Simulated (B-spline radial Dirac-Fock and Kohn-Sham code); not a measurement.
**The Ca-like isoelectronic sequence (20 electrons), Z = 100 to 110**

Model: ΔSCF Dirac-Fock with Breit, self-energy and vacuum polarisation, finite nucleus, configuration average. Program: a radial finite-basis atomic code. Binding energies in eV, tabulated ground configurations ([Ar] 3d2 throughout). Correlation and solid-state effects are left out.

| ion | 2s | 2p1/2 | 2p3/2 | 3s | outermost level | NIST ionisation energy |
| --- | --- | --- | --- | --- | --- | --- |
| Fm⁸⁰⁺ | 34552.9 | 33673.2 | 27816.4 | 13393.5 | 10891.4 (3d) | 11080 ± 150 |
| Md⁸¹⁺ | 35515.5 | 34621.4 | 28452.9 | 13762.9 | 11156.0 (3d) | 11350 ± 160 |
| No⁸²⁺ | ? | ? | ? | ? | ? | ? |
| Lr⁸³⁺ | 37509.3 | 36587.9 | 29748.8 | 14525.2 | 11695.1 (3d) | 11910 ± 190 |
| Rf⁸⁴⁺ | 38542.9 | 37608.2 | 30408.3 | 14918.9 | 11969.6 (3d) | 12200 ± 200 |
| Db⁸⁵⁺ | 39601.9 | 38654.3 | 31075.4 | 15321.2 | 12247.5 (3d) | 12480 ± 220 |
| Sg⁸⁶⁺ | 40687.2 | 39727.4 | 31750.3 | 15732.3 | 12528.7 (3d) | 12780 ± 240 |
| Bh⁸⁷⁺ | 41799.6 | 40828.5 | 32432.9 | 16152.6 | 12813.2 (3d) | 13070 ± 250 |
| Hs⁸⁸⁺ | 42940.8 | 41958.9 | 33123.1 | 16582.4 | 13101.2 (3d) | 13400 ± 300 |
| Mt⁸⁹⁺ | 44108.7 | 43119.4 | 33821.3 | 17021.2 | 13392.4 (3d) | 13700 ± 300 |
| Ds⁹⁰⁺ | 45307.4 | 44311.8 | 34527.1 | 17470.1 | 13687.1 (3d) | 14000 ± 300 |

Problem. Fill in the row of No⁸²⁺.

Solution. 2s 36501.1, 2p1/2 35592.7, 2p3/2 29097.0, 3s 14140.1, outermost 11423.9 (3d), NIST 11630 ± 170 eV.

NIST's values are for the lowest levels; a dash marks a value that is missing or belongs to another shell. Their kind here: theoretical. Where a p, d or f shell is open in either ion the computed value averages over both j values and all terms, while the table refers to the lowest levels; that difference holds spin-orbit splitting (largest in heavy or highly charged ions), term energies where several electrons share open shells, and correlation, and it can reach 10 % or more.
